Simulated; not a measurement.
The numbers below are computed, except where a source is named.
Species: Ds. Configuration: [Rn] 5f14 6d9 7s1 (a chosen configuration; the ground configuration is not known).

Code: a radial shooting solver on a logarithmic mesh with Libxc functionals. Model: Dirac Kohn-Sham, LDA (Slater exchange, Perdew-Wang correlation), spin-unpolarised, spherical densities, point nucleus; open shells fill j = l - 1/2 first.

Energy parts (Ry):
part                        energy
total                  -90344.7656
kinetic                129022.6570
electron-nucleus      -250451.8673
Hartree                 32399.8292
exchange-correlation    -1315.3845

Orbitals (lengths in bohr, moments of r in powers of bohr; r(90%) holds 90 % of the orbital's charge):
[
 {"orbital": "1s1/2", "occ.": "2", "eigenvalue (Ry)": "-13476.24", "r(90%)": "0.0192", "<r^4>": "6.865e-08", "<1/r>": "182.6"},
 {"orbital": "2s1/2", "occ.": "2", "eigenvalue (Ry)": "-2713.961", "r(90%)": "0.0670", "<r^4>": "8.358e-06", "<1/r>": "48.45"},
 {"orbital": "2p1/2", "occ.": "2", "eigenvalue (Ry)": "-2627.434", "r(90%)": "0.0568", "<r^4>": "4.466e-06", "<1/r>": "48.08"},
 {"orbital": "2p3/2", "occ.": "4", "eigenvalue (Ry)": "-1905.503", "r(90%)": "0.0743", "<r^4>": "0.00001275", "<1/r>": "28.13"},
 {"orbital": "3s1/2", "occ.": "2", "eigenvalue (Ry)": "-722.3052", "r(90%)": "0.164", "<r^4>": "0.0003018", "<1/r>": "16.94"},
 {"orbital": "3p1/2", "occ.": "2", "eigenvalue (Ry)": "-683.9411", "r(90%)": "0.156", "<r^4>": "0.0002472", "<1/r>": "16.75"},
 {"orbital": "3p3/2", "occ.": "4", "eigenvalue (Ry)": "-510.0398", "r(90%)": "0.188", "<r^4>": "0.0005266", "<1/r>": "11.43"},
 {"orbital": "3d3/2", "occ.": "4", "eigenvalue (Ry)": "-455.5934", "r(90%)": "0.167", "<r^4>": "0.0003179", "<1/r>": "11.33"},
 {"orbital": "3d5/2", "occ.": "6", "eigenvalue (Ry)": "-425.3487", "r(90%)": "0.175", "<r^4>": "0.0003856", "<1/r>": "10.53"},
 {"orbital": "4s1/2", "occ.": "2", "eigenvalue (Ry)": "-203.5326", "r(90%)": "0.339", "<r^4>": "0.005711", "<1/r>": "7.184"},
 {"orbital": "4p1/2", "occ.": "2", "eigenvalue (Ry)": "-185.6074", "r(90%)": "0.338", "<r^4>": "0.005578", "<1/r>": "7.038"},
 {"orbital": "4p3/2", "occ.": "4", "eigenvalue (Ry)": "-136.4254", "r(90%)": "0.397", "<r^4>": "0.01072", "<1/r>": "5.225"},
 {"orbital": "4d3/2", "occ.": "4", "eigenvalue (Ry)": "-110.1285", "r(90%)": "0.394", "<r^4>": "0.01023", "<1/r>": "5.059"},
 {"orbital": "4d5/2", "occ.": "6", "eigenvalue (Ry)": "-102.0793", "r(90%)": "0.410", "<r^4>": "0.01198", "<1/r>": "4.770"},
 {"orbital": "4f5/2", "occ.": "6", "eigenvalue (Ry)": "-67.49318", "r(90%)": "0.393", "<r^4>": "0.009974", "<1/r>": "4.555"},
 {"orbital": "4f7/2", "occ.": "8", "eigenvalue (Ry)": "-65.14329", "r(90%)": "0.400", "<r^4>": "0.01074", "<1/r>": "4.448"},
 {"orbital": "5s1/2", "occ.": "2", "eigenvalue (Ry)": "-51.43437", "r(90%)": "0.660", "<r^4>": "0.08414", "<1/r>": "3.305"},
 {"orbital": "5p1/2", "occ.": "2", "eigenvalue (Ry)": "-43.65851", "r(90%)": "0.679", "<r^4>": "0.09350", "<1/r>": "3.178"},
 {"orbital": "5p3/2", "occ.": "4", "eigenvalue (Ry)": "-29.73741", "r(90%)": "0.800", "<r^4>": "0.1803", "<1/r>": "2.473"},
 {"orbital": "5d3/2", "occ.": "4", "eigenvalue (Ry)": "-18.88016", "r(90%)": "0.866", "<r^4>": "0.2447", "<1/r>": "2.267"},
 {"orbital": "5d5/2", "occ.": "6", "eigenvalue (Ry)": "-16.90323", "r(90%)": "0.903", "<r^4>": "0.2907", "<1/r>": "2.146"},
 {"orbital": "5f5/2", "occ.": "6", "eigenvalue (Ry)": "-4.24477", "r(90%)": "1.13", "<r^4>": "0.7273", "<1/r>": "1.751"},
 {"orbital": "5f7/2", "occ.": "8", "eigenvalue (Ry)": "-3.85062", "r(90%)": "1.16", "<r^4>": "0.8111", "<1/r>": "1.704"},
 {"orbital": "6s1/2", "occ.": "2", "eigenvalue (Ry)": "-8.71756", "r(90%)": "1.37", "<r^4>": "1.578", "<1/r>": "1.440"},
 {"orbital": "6p1/2", "occ.": "2", "eigenvalue (Ry)": "-6.04960", "r(90%)": "1.50", "<r^4>": "2.212", "<1/r>": "1.316"},
 {"orbital": "6p3/2", "occ.": "4", "eigenvalue (Ry)": "-3.33664", "r(90%)": "1.87", "<r^4>": "5.346", "<1/r>": "1.010"},
 {"orbital": "6d3/2", "occ.": "4", "eigenvalue (Ry)": "-0.54645", "r(90%)": "2.84", "<r^4>": "30.39", "<1/r>": "0.7112"},
 {"orbital": "6d5/2", "occ.": "5", "eigenvalue (Ry)": "-0.36905", "r(90%)": "3.20", "<r^4>": "49.54", "<1/r>": "0.6442"},
 {"orbital": "7s1/2", "occ.": "1", "eigenvalue (Ry)": "-0.61594", "r(90%)": "3.89", "<r^4>": "100.1", "<1/r>": "0.4855"}
]

The highest occupied level is 6d5/2 at -5.021 eV. Summed over all electrons, <r^2> = 79.87 bohr^2, which gives a Langevin (diamagnetic) susceptibility term of -63.3 x 10^-6 cm^3/mol.

Cost: the run behind this needed 0.31 s (wall time) on one thread (processor not recorded).
